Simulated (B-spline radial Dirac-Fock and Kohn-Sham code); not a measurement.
**Ra³⁺: L3-M45M45 lines in intermediate coupling**

System: Ra³⁺ in the configuration [Xe] 4f14 5d10 6s2 6p5.

These are calculated numbers from an atomic code on a B-spline grid; the model is Dirac-Fock (average of configuration) total-energy differences with a finite nucleus, the Breit interaction including its frequency dependence, and self-energy and vacuum-polarisation corrections. The two-hole levels come from diagonalising the Coulomb interaction among the jj configurations; intensities are independent-particle Coulomb rates. Kinetic energies are from the vacuum level. The model has no electron correlation. Open outer shells are spectators and are not coupled to the holes.

```
kinetic energy (eV)  J  leading jj holes (weight)  leading LS term (weight)  intensity (%)
             8786.9  0                M4M4 (1.00)                ³P0 (0.54)            0.5
             8815.8  2                M4M4 (1.00)                ³F2 (0.63)            2.7
             8947.6  4                M4M5 (1.00)                ¹G4 (0.84)           47.5
             8948.8  1                M4M5 (1.00)                ³P1 (1.00)            0.5
             8954.2  2                M4M5 (1.00)                ³P2 (0.51)            6.1
             8965.9  3                M4M5 (1.00)                ³F3 (1.00)            7.9
             9071.6  0                M5M5 (1.00)                ¹S0 (0.54)            1.5
             9095.9  2                M5M5 (1.00)                ¹D2 (0.49)            8.0
             9106.2  4                M5M5 (1.00)                ³F4 (0.84)           25.3
```

The strongest line, by its leading LS label ¹G4, lies at 8947.6 eV. The mean weight of the leading component is 1.00 in jj and 0.71 in LS coupling, so jj labels describe these levels better.

Run: 100 s of CPU time on 1 thread of Neoverse-N1 (shared host), peak memory 0.68 GiB.
